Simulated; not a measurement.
Molecular dynamics of AlFH2O2

Input:

```yaml
crystal:
  periodic: [false, false, false]
  atoms:
    - { symbol: Al, position_ang: [0.036744, -0.211342, 0.065564] }
    - { symbol: F, position_ang: [-0.140212, 0.165579, 1.67854] }
    - { symbol: O, position_ang: [1.614004, -0.323773, -0.544687] }
    - { symbol: H, position_ang: [1.829884, -0.533615, -1.453253] }
    - { symbol: O, position_ang: [-1.319072, -0.471967, -0.924226] }
    - { symbol: H, position_ang: [-2.231148, -0.423482, -0.638337] }
basis:
  gaussian: { orbitals: def2-SVPD }
hamiltonian:
  xc: pbe0
md:
  timestep: 1.0
  n_steps: 250
  ensemble: nvt_langevin
  temperature: 1000.0
  initial_velocities: maxwell_boltzmann
  seed: 872154
  friction: 1.0
```

Launched with:

```bash
$ dft run input.yaml --threads 4 --pin off --max-ram 5120MiB --backend cpu --events-out ev --progress --plain --runs-dir out
```

It starts from a relaxed structure.

Output, in part (one step line in 3, the closing report, with atoms numbered from 0):

```
md step     0: t =     0.00 fs  T =   833.3 K  F+E_penalty+E_count = -13428.74404677 eV  E_kin = 0.646300 eV  (25 SCF iters)
md step     3: t =     3.00 fs  T =  1480.7 K  F+E_penalty+E_count = -13428.69173328 eV  E_kin = 1.148393 eV  (30 SCF iters)
md step     6: t =     6.00 fs  T =  1164.0 K  F+E_penalty+E_count = -13428.66868306 eV  E_kin = 0.902752 eV  (31 SCF iters)
md step     9: t =     9.00 fs  T =   919.3 K  F+E_penalty+E_count = -13428.51715072 eV  E_kin = 0.712934 eV  (29 SCF iters)
md step    12: t =    12.00 fs  T =  1465.0 K  F+E_penalty+E_count = -13428.56830119 eV  E_kin = 1.136169 eV  (30 SCF iters)
md step    15: t =    15.00 fs  T =   790.7 K  F+E_penalty+E_count = -13428.55629594 eV  E_kin = 0.613202 eV  (30 SCF iters)
md step    18: t =    18.00 fs  T =   674.7 K  F+E_penalty+E_count = -13428.56580931 eV  E_kin = 0.523252 eV  (30 SCF iters)
md step    21: t =    21.00 fs  T =  1489.9 K  F+E_penalty+E_count = -13428.59633122 eV  E_kin = 1.155515 eV  (30 SCF iters)
md step    24: t =    24.00 fs  T =   886.7 K  F+E_penalty+E_count = -13428.31255178 eV  E_kin = 0.687681 eV  (30 SCF iters)
md step    27: t =    27.00 fs  T =  1119.9 K  F+E_penalty+E_count = -13428.42576378 eV  E_kin = 0.868563 eV  (29 SCF iters)
md step    30: t =    30.00 fs  T =  1489.7 K  F+E_penalty+E_count = -13428.42710162 eV  E_kin = 1.155388 eV  (31 SCF iters)
md step    33: t =    33.00 fs  T =   587.7 K  F+E_penalty+E_count = -13427.99508996 eV  E_kin = 0.455834 eV  (31 SCF iters)
md step    36: t =    36.00 fs  T =   999.5 K  F+E_penalty+E_count = -13428.44194553 eV  E_kin = 0.775202 eV  (30 SCF iters)
md step    39: t =    39.00 fs  T =   616.2 K  F+E_penalty+E_count = -13428.43175282 eV  E_kin = 0.477900 eV  (31 SCF iters)
md step    42: t =    42.00 fs  T =  1434.9 K  F+E_penalty+E_count = -13428.55023035 eV  E_kin = 1.112838 eV  (30 SCF iters)
md step    45: t =    45.00 fs  T =  1277.3 K  F+E_penalty+E_count = -13428.46812351 eV  E_kin = 0.990612 eV  (31 SCF iters)
md step    48: t =    48.00 fs  T =   331.2 K  F+E_penalty+E_count = -13428.55044246 eV  E_kin = 0.256899 eV  (29 SCF iters)
md step    51: t =    51.00 fs  T =   725.3 K  F+E_penalty+E_count = -13428.38253731 eV  E_kin = 0.562502 eV  (30 SCF iters)
md step    54: t =    54.00 fs  T =   866.2 K  F+E_penalty+E_count = -13428.53369022 eV  E_kin = 0.671762 eV  (31 SCF iters)
md step    57: t =    57.00 fs  T =   995.8 K  F+E_penalty+E_count = -13428.52610599 eV  E_kin = 0.772289 eV  (31 SCF iters)
md step    60: t =    60.00 fs  T =   822.0 K  F+E_penalty+E_count = -13428.54415628 eV  E_kin = 0.637480 eV  (29 SCF iters)
md step    63: t =    63.00 fs  T =   691.8 K  F+E_penalty+E_count = -13428.54213297 eV  E_kin = 0.536503 eV  (29 SCF iters)
md step    66: t =    66.00 fs  T =  1668.1 K  F+E_penalty+E_count = -13428.53252011 eV  E_kin = 1.293748 eV  (29 SCF iters)
md step    69: t =    69.00 fs  T =   933.7 K  F+E_penalty+E_count = -13428.48857512 eV  E_kin = 0.724142 eV  (31 SCF iters)
md step    72: t =    72.00 fs  T =   581.3 K  F+E_penalty+E_count = -13428.56058291 eV  E_kin = 0.450837 eV  (30 SCF iters)
md step    75: t =    75.00 fs  T =   946.6 K  F+E_penalty+E_count = -13428.48042188 eV  E_kin = 0.734108 eV  (28 SCF iters)
md step    78: t =    78.00 fs  T =  1092.2 K  F+E_penalty+E_count = -13428.52321052 eV  E_kin = 0.847032 eV  (29 SCF iters)
md step    81: t =    81.00 fs  T =  2332.1 K  F+E_penalty+E_count = -13428.35861579 eV  E_kin = 1.808711 eV  (31 SCF iters)
md step    84: t =    84.00 fs  T =   610.7 K  F+E_penalty+E_count = -13428.38146722 eV  E_kin = 0.473624 eV  (29 SCF iters)
md step    87: t =    87.00 fs  T =  1110.1 K  F+E_penalty+E_count = -13428.49056754 eV  E_kin = 0.860953 eV  (29 SCF iters)
md step    90: t =    90.00 fs  T =   856.6 K  F+E_penalty+E_count = -13428.53419148 eV  E_kin = 0.664352 eV  (30 SCF iters)
md step    93: t =    93.00 fs  T =  1296.3 K  F+E_penalty+E_count = -13428.48062689 eV  E_kin = 1.005381 eV  (30 SCF iters)
md step    96: t =    96.00 fs  T =   442.4 K  F+E_penalty+E_count = -13428.32272774 eV  E_kin = 0.343102 eV  (30 SCF iters)
md step    99: t =    99.00 fs  T =   586.1 K  F+E_penalty+E_count = -13428.44274045 eV  E_kin = 0.454573 eV  (29 SCF iters)
md step   102: t =   102.00 fs  T =  1057.9 K  F+E_penalty+E_count = -13428.48734371 eV  E_kin = 0.820481 eV  (29 SCF iters)
md step   105: t =   105.00 fs  T =   779.8 K  F+E_penalty+E_count = -13428.38670222 eV  E_kin = 0.604796 eV  (30 SCF iters)
md step   108: t =   108.00 fs  T =   673.7 K  F+E_penalty+E_count = -13428.38840057 eV  E_kin = 0.522529 eV  (30 SCF iters)
md step   111: t =   111.00 fs  T =   905.2 K  F+E_penalty+E_count = -13428.26710226 eV  E_kin = 0.702045 eV  (31 SCF iters)
md step   114: t =   114.00 fs  T =   790.1 K  F+E_penalty+E_count = -13428.29378996 eV  E_kin = 0.612776 eV  (29 SCF iters)
md step   117: t =   117.00 fs  T =  1426.7 K  F+E_penalty+E_count = -13428.11719289 eV  E_kin = 1.106461 eV  (31 SCF iters)
md step   120: t =   120.00 fs  T =   751.0 K  F+E_penalty+E_count = -13428.01978703 eV  E_kin = 0.582422 eV  (28 SCF iters)
md step   123: t =   123.00 fs  T =  1503.7 K  F+E_penalty+E_count = -13428.10603896 eV  E_kin = 1.166211 eV  (30 SCF iters)
md step   126: t =   126.00 fs  T =   444.5 K  F+E_penalty+E_count = -13428.25422611 eV  E_kin = 0.344730 eV  (27 SCF iters)
md step   129: t =   129.00 fs  T =   941.1 K  F+E_penalty+E_count = -13428.20122911 eV  E_kin = 0.729885 eV  (30 SCF iters)
md step   132: t =   132.00 fs  T =  1358.9 K  F+E_penalty+E_count = -13428.08800275 eV  E_kin = 1.053933 eV  (29 SCF iters)
md step   135: t =   135.00 fs  T =  1646.5 K  F+E_penalty+E_count = -13427.99515471 eV  E_kin = 1.276987 eV  (30 SCF iters)
md step   138: t =   138.00 fs  T =   272.7 K  F+E_penalty+E_count = -13428.09097749 eV  E_kin = 0.211519 eV  (29 SCF iters)
md step   141: t =   141.00 fs  T =   441.5 K  F+E_penalty+E_count = -13428.15198879 eV  E_kin = 0.342426 eV  (29 SCF iters)
md step   144: t =   144.00 fs  T =  1047.1 K  F+E_penalty+E_count = -13428.13209663 eV  E_kin = 0.812115 eV  (30 SCF iters)
md step   147: t =   147.00 fs  T =  1247.7 K  F+E_penalty+E_count = -13428.08926201 eV  E_kin = 0.967629 eV  (29 SCF iters)
md step   150: t =   150.00 fs  T =  1326.4 K  F+E_penalty+E_count = -13427.77998914 eV  E_kin = 1.028734 eV  (30 SCF iters)
md step   153: t =   153.00 fs  T =  1038.3 K  F+E_penalty+E_count = -13427.82024223 eV  E_kin = 0.805249 eV  (29 SCF iters)
md step   156: t =   156.00 fs  T =   628.5 K  F+E_penalty+E_count = -13427.88113895 eV  E_kin = 0.487408 eV  (29 SCF iters)
md step   159: t =   159.00 fs  T =  1038.2 K  F+E_penalty+E_count = -13427.93158090 eV  E_kin = 0.805175 eV  (29 SCF iters)
md step   162: t =   162.00 fs  T =   916.6 K  F+E_penalty+E_count = -13428.14388428 eV  E_kin = 0.710882 eV  (30 SCF iters)
md step   165: t =   165.00 fs  T =  1171.6 K  F+E_penalty+E_count = -13428.23830724 eV  E_kin = 0.908653 eV  (31 SCF iters)
md step   168: t =   168.00 fs  T =  1042.6 K  F+E_penalty+E_count = -13427.99836192 eV  E_kin = 0.808609 eV  (30 SCF iters)
md step   171: t =   171.00 fs  T =   582.1 K  F+E_penalty+E_count = -13428.17560930 eV  E_kin = 0.451456 eV  (29 SCF iters)
md step   174: t =   174.00 fs  T =   421.0 K  F+E_penalty+E_count = -13428.13933273 eV  E_kin = 0.326493 eV  (30 SCF iters)
md step   177: t =   177.00 fs  T =  1357.5 K  F+E_penalty+E_count = -13427.99675634 eV  E_kin = 1.052813 eV  (30 SCF iters)
md step   180: t =   180.00 fs  T =   601.1 K  F+E_penalty+E_count = -13428.06473791 eV  E_kin = 0.466171 eV  (29 SCF iters)
md step   183: t =   183.00 fs  T =   666.0 K  F+E_penalty+E_count = -13428.05350559 eV  E_kin = 0.516557 eV  (29 SCF iters)
md step   186: t =   186.00 fs  T =   645.4 K  F+E_penalty+E_count = -13428.10218708 eV  E_kin = 0.500572 eV  (30 SCF iters)
md step   189: t =   189.00 fs  T =   956.1 K  F+E_penalty+E_count = -13428.03015454 eV  E_kin = 0.741539 eV  (31 SCF iters)
md step   192: t =   192.00 fs  T =   953.0 K  F+E_penalty+E_count = -13428.21906953 eV  E_kin = 0.739146 eV  (31 SCF iters)
md step   195: t =   195.00 fs  T =   427.0 K  F+E_penalty+E_count = -13428.26526399 eV  E_kin = 0.331129 eV  (29 SCF iters)
md step   198: t =   198.00 fs  T =   824.5 K  F+E_penalty+E_count = -13428.15089882 eV  E_kin = 0.639445 eV  (29 SCF iters)
md step   201: t =   201.00 fs  T =   512.1 K  F+E_penalty+E_count = -13428.27833146 eV  E_kin = 0.397145 eV  (29 SCF iters)
md step   204: t =   204.00 fs  T =  1445.1 K  F+E_penalty+E_count = -13428.33224940 eV  E_kin = 1.120746 eV  (30 SCF iters)
md step   207: t =   207.00 fs  T =   801.7 K  F+E_penalty+E_count = -13428.25212492 eV  E_kin = 0.621734 eV  (30 SCF iters)
md step   210: t =   210.00 fs  T =   932.7 K  F+E_penalty+E_count = -13428.27327840 eV  E_kin = 0.723393 eV  (30 SCF iters)
md step   213: t =   213.00 fs  T =   558.3 K  F+E_penalty+E_count = -13428.19437388 eV  E_kin = 0.433009 eV  (29 SCF iters)
md step   216: t =   216.00 fs  T =   538.7 K  F+E_penalty+E_count = -13428.46723989 eV  E_kin = 0.417774 eV  (30 SCF iters)
md step   219: t =   219.00 fs  T =   712.7 K  F+E_penalty+E_count = -13428.40325432 eV  E_kin = 0.552766 eV  (29 SCF iters)
md step   222: t =   222.00 fs  T =  1251.3 K  F+E_penalty+E_count = -13428.40883547 eV  E_kin = 0.970443 eV  (31 SCF iters)
md step   225: t =   225.00 fs  T =  1226.9 K  F+E_penalty+E_count = -13428.48238505 eV  E_kin = 0.951518 eV  (30 SCF iters)
md step   228: t =   228.00 fs  T =   856.3 K  F+E_penalty+E_count = -13428.56942414 eV  E_kin = 0.664133 eV  (30 SCF iters)
md step   231: t =   231.00 fs  T =  1129.1 K  F+E_penalty+E_count = -13428.61964256 eV  E_kin = 0.875683 eV  (31 SCF iters)
md step   234: t =   234.00 fs  T =  1362.4 K  F+E_penalty+E_count = -13428.47204145 eV  E_kin = 1.056630 eV  (31 SCF iters)
md step   237: t =   237.00 fs  T =   743.5 K  F+E_penalty+E_count = -13428.46770839 eV  E_kin = 0.576653 eV  (31 SCF iters)
md step   240: t =   240.00 fs  T =  1312.4 K  F+E_penalty+E_count = -13428.54150367 eV  E_kin = 1.017824 eV  (30 SCF iters)
md step   243: t =   243.00 fs  T =  1079.0 K  F+E_penalty+E_count = -13428.52202140 eV  E_kin = 0.836853 eV  (29 SCF iters)
md step   246: t =   246.00 fs  T =   701.1 K  F+E_penalty+E_count = -13428.52572521 eV  E_kin = 0.543739 eV  (29 SCF iters)
md step   249: t =   249.00 fs  T =  1338.3 K  F+E_penalty+E_count = -13428.53161806 eV  E_kin = 1.037924 eV  (29 SCF iters)
md step   250: t =   250.00 fs  T =  1244.8 K  F+E_penalty+E_count = -13428.53288536 eV  E_kin = 0.965387 eV  (26 SCF iters)
Total energy: -13428.53292033 eV, -493.4894826355 hartree
Atom 0 at     0.064287    -0.300032     0.059197 Å, force    -0.013068    -0.187189     0.216583 eV/Å
Atom 1 at    -0.309707    -0.063132     1.697801 Å, force     0.255736    -0.057370    -0.898688 eV/Å
Atom 2 at     1.687164    -0.411435    -0.442803 Å, force    -1.389711     1.411424     3.048332 eV/Å
Atom 3 at     2.036839    -0.783905    -1.193495 Å, force     1.110193    -1.206155    -2.667297 eV/Å
Atom 4 at    -1.150926    -0.510791    -1.131438 Å, force    -0.234600    -0.460342     0.378476 eV/Å
Atom 5 at    -1.904360    -1.106883    -1.012933 Å, force     0.271450     0.499632    -0.077406 eV/Å
Dipole moment:    -0.105983    -0.272856    -0.320794 e Å
```

The run went to its last step. A run of 0.25 ps of so small a system gives no equilibrium averages. The friction is so strong that the motion is overdamped, so the time scale means little.

The same pairs are bonded in the first frame and the last. Pairs count as bonded within 1.25 times the sum of covalent radii (0.12 Å more for H–H).

Last frame:

```xyz
6
Properties=species:S:1:pos:R:3
Al 0.064 -0.300 0.059
F -0.310 -0.063 1.698
O 1.687 -0.411 -0.443
H 2.037 -0.784 -1.194
O -1.151 -0.511 -1.131
H -1.904 -1.107 -1.013
```

The run took 4.6 min on 4 threads of Arm Neoverse V1, with other jobs on the host, peak memory 0.2 GiB.
